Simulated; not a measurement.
Two structures of C₂H₉BO₂S, closed shell, reached by relaxing down either side of one saddle point (PBE0-D4/def2-TZVP). Energies are electronic, without zero-point energy. Basis: def2-TZVPP and def2-QZVPP; cores frozen in the correlated methods. Extrapolation: Hartree–Fock as exp(−7.88 √X), correlation as X^−2.97. First:

```xyz
15
angstrom
B 0.1368 -0.7828 -0.2048
S 1.5259 -1.7862 0.4378
O -0.1432 -0.9894 -1.5131
C -1.1856 -0.2727 -2.1455
O -0.5985 0.1130 0.5030
C -0.3909 0.4230 1.8588
H 2.3801 1.3079 -0.1602
H 2.1927 2.0314 -0.1666
H 1.4989 -1.3247 1.6960
H -1.2207 -0.5993 -3.1844
H -1.0006 0.8039 -2.1110
H -2.1486 -0.4754 -1.6701
H -0.5171 -0.4599 2.4931
H 0.6056 0.8447 2.0216
H -1.1349 1.1664 2.1455
```

Second:

```
15
angstrom
B -0.5836 0.4918 -0.1158
S 2.3874 -2.1469 -0.1137
O -0.4831 -0.3612 -1.1553
C -0.8056 0.0263 -2.4707
O -0.2140 0.0154 1.0974
C -0.2548 0.8215 2.2525
H 3.0357 -2.3497 1.0431
H -0.9790 1.6209 -0.2529
H 1.3451 -1.5523 0.4907
H 0.0824 -0.0676 -3.0994
H -1.1652 1.0589 -2.5111
H -1.5810 -0.6376 -2.8587
H 0.7526 0.9101 2.6654
H -0.6382 1.8218 2.0316
H -0.8989 0.3486 2.9970
```

Q: Which bonds change from the first to the second?

A: C₂H₇BO₂S ([CH3][O][B]([SH])[O][CH3]) + H₂ → C₂H₇BO₂ ([CH3][O][BH][O][CH3]) + H₂S; bonds formed: B1–H8, S2–H7; bonds broken: B1–S2, H7–H8.

Q: Give the saddle point's structure and its height above each. (An estimate is asked for; the value comes from the calculation.)

A: By the calculation: 206.2 kJ/mol above the first and 177.5 kJ/mol above the second (CCSD(T) at an estimated basis limit (MP2 extrapolated from triple and quadruple zeta, plus CCSD(T) − MP2 in triple zeta)).
```json
{"atom": "B1", "x (Å)": "0.2592", "y (Å)": "-0.3220", "z (Å)": "-0.2167"}
{"atom": "S2", "x (Å)": "1.8659", "y (Å)": "-1.5920", "z (Å)": "0.3529"}
{"atom": "O3", "x (Å)": "-0.0569", "y (Å)": "-0.7673", "z (Å)": "-1.4790"}
{"atom": "C4", "x (Å)": "-0.9442", "y (Å)": "0.0216", "z (Å)": "-2.2409"}
{"atom": "O5", "x (Å)": "-0.7030", "y (Å)": "-0.1229", "z (Å)": "0.7476"}
{"atom": "C6", "x (Å)": "-0.4102", "y (Å)": "0.5244", "z (Å)": "1.9534"}
{"atom": "H7", "x (Å)": "1.6995", "y (Å)": "-0.0206", "z (Å)": "-0.0016"}
{"atom": "H8", "x (Å)": "1.0463", "y (Å)": "0.7914", "z (Å)": "-0.2714"}
{"atom": "H9", "x (Å)": "1.8056", "y (Å)": "-1.2877", "z (Å)": "1.6599"}
{"atom": "H10", "x (Å)": "-1.1094", "y (Å)": "-0.4867", "z (Å)": "-3.1911"}
{"atom": "H11", "x (Å)": "-0.5212", "y (Å)": "1.0136", "z (Å)": "-2.4422"}
{"atom": "H12", "x (Å)": "-1.9044", "y (Å)": "0.1452", "z (Å)": "-1.7310"}
{"atom": "H13", "x (Å)": "0.0627", "y (Å)": "-0.1605", "z (Å)": "2.6681"}
{"atom": "H14", "x (Å)": "0.2546", "y (Å)": "1.3849", "z (Å)": "1.8011"}
{"atom": "H15", "x (Å)": "-1.3445", "y (Å)": "0.8787", "z (Å)": "2.3908"}
```

T1 diagnostic: at most 0.013.

Labels in which every atom is bracketed show which atoms are joined, not bond orders.

For scale, one of the runs: CCSD(T)/def2-TZVPP, 323 basis functions, launched by `dft run in.yaml --threads 2 --pin off --events-out ev --progress --plain --max-ram 20480MiB --backend cuda --devices 0, --max-vram 18GiB`. Time: 16 s of wall clock on 2 CPU threads of an AMD EPYC 7R13 and a share of one NVIDIA H100; the host was shared. Peak host memory: 0.86 GiB.
